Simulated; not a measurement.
Reactions of BH5N2S, SMILES `NB(N)S`.

Computed with an electronic-structure code on PBE0-D4/def2-TZVP structures; ΔE is electronic, products minus reactants. CBS: MP2 limit from def2 TZ/QZ plus the TZ coupled-cluster correction, frozen cores. This one scheme is used for every species. DFT in def2-TZVPP. B3LYP here is the variant with VWN-RPA as its local correlation; programs differ in this. def2 core potentials past Kr. For Br, Hf, Mo outer-core shells are correlated without core-valence functions, which leaves a few kJ/mol of doubt a bond. Scalar relativity is left out up to krypton. One conformer a species, not always the lowest.

| reaction | B3LYP-D4 (eV) | PBE-D4 (eV) | PBE0-D4 (eV) |
| --- | --- | --- | --- |
| `NB(N)S` + silanol → `NB(S)O[SiH3]` + NH₃ | -0.38 | -0.32 | -0.33 |
| `NB(N)S` + `CO[SiH](N)F` → `NB(F)S` + `CO[SiH](N)N` | 0.41 | 0.38 | 0.40 |
| `NB(N)S` + `[NH]=[Mo](=[NH])([OH])[F]` → `NB(F)S` + `[NH]=[Mo](=[NH])([NH2])[OH]` | 0.10 | 0.14 | 0.11 |
| `NB(N)S` + HCl → `NB(S)Cl` + NH₃ | -0.02 | -0.07 | -0.04 |
| `NB(N)S` + `[Cl][Hf]([Cl])([Cl])[Br]` → `NB(S)Br` + `[NH2][Hf]([Cl])([Cl])[Cl]` | 0.91 | 0.85 | 0.91 |
| `NB(N)S` + `CCB(C)[SiH3]` → `CCB(N)S` + `CB(N)[SiH3]` | -0.70 | -0.74 | -0.71 |
| `NB(N)S` + `COC1(F)CO1` → `COB(N)S` + `NC1(F)CO1` | -0.24 | -0.24 | -0.23 |
| `NB(N)S` + `N[SiH2][AlH2]` → `N[B](N)[AlH2]` + `N[SiH2]S` | 0.11 | 0.13 | 0.15 |
| `NB(N)S` + CH₃OH → `COB(N)S` + NH₃ | -0.33 | -0.31 | -0.29 |
| `NB(N)S` + H₂ → `NBN` + H₂S | 0.28 | 0.34 | 0.32 |

(1) Give the CCSD(T)/CBS values in the same order. (An estimate is asked.)

Largest T1 diagnostic: 0.022, for `[NH]=[Mo](=[NH])([OH])[F]`.

Results:

(1) Computed: -0.36, 0.45, 0.06, -0.03, 0.91, -0.70, -0.23, 0.11, -0.32, 0.30 eV.

Wall-clock times of runs on species here (2 to 16 atoms): PBE-D4/def2-TZVPP single point (27 runs), 0.1 to 14 s each on 2 to 4 threads, plus one NVIDIA H100 GPU for one of the runs; PBE0-D4/def2-TZVP vibrational analysis (21 runs), 0.15 s to 3.9 min each on 2 to 4 threads, plus one NVIDIA H100 GPU for one of the runs. They ran on various AMD EPYC, Arm Neoverse and Intel Xeon processors (where recorded). Some hosts and some GPUs were shared, so the times are rough. The program was a development build.
